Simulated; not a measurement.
Consider the formal exchange of groups at a C–Sb bond: `[CH3][Sb]([CH3])[OH]` + `C[NH][GeH3]` → `CC[NH][GeH3]` + `[CH3][SbH][OH]`.

Program: an electronic-structure code. Geometries: PBE0-D4/def2-TZVP. ΔE: electronic, gas phase. CCSD(T)/CBS is the MP2 limit (def2-TZVPP, def2-QZVPP) plus CCSD(T) − MP2 in def2-TZVPP, frozen cores. Functionals use def2-TZVPP. B3LYP here is the variant with VWN-RPA as its local correlation; programs differ in this. def2 core potentials past Kr. For Ge, Sb outer-core shells are correlated without core-valence functions, which leaves a few kJ/mol of doubt a bond. Scalar relativity is left out up to krypton. Each species was taken in one conformer, which may not be the lowest.

```csv
level,ΔE (kJ/mol)
B3LYP-D4,24.4
ωB97X-V,21.9
ωB97M-V,23.9
PBE,23.0
B3LYP,22.3
SCS-MP2/def2-TZVPP,26.4
CCSD/def2-TZVPP,22.8
SCS-MP2/def2-QZVPP,29.0
```

(1) What does CCSD(T)/CBS give? (Estimate.)

Largest T1 diagnostic among the species: 0.013.

Results:

(1) The calculation gave: +29.1 kJ/mol. The listed levels differ from it by -4.7, -7.2, -5.2, -6.1, -6.8, -2.7, -6.3, -0.1 kJ/mol.

In def2-TZVPP, CCSD(T) changes the Hartree–Fock value by +8.0 kJ/mol (the triples alone add +1.5 kJ/mol) and MP2 changes it by +13.4 kJ/mol.

CCSD(T)/CBS has its own doubt, a few kJ/mol and more with outer-core shells, so smaller differences from it don't rank the levels.

Wall times of runs on species here (8 to 13 atoms): PBE0-D4/def2-TZVPP single point (4 runs), 2.1 to 4.8 s each on 2 to 4 threads; CCSD(T)/def2-TZVPP single point (4 runs), 6 s to 2.7 min each on 2 to 4 threads, plus one NVIDIA H100 GPU for one of the runs. They ran on AMD EPYC 7R13 or Arm Neoverse V2 (where recorded). Some hosts and some GPUs were shared with other jobs. The program was a development build.
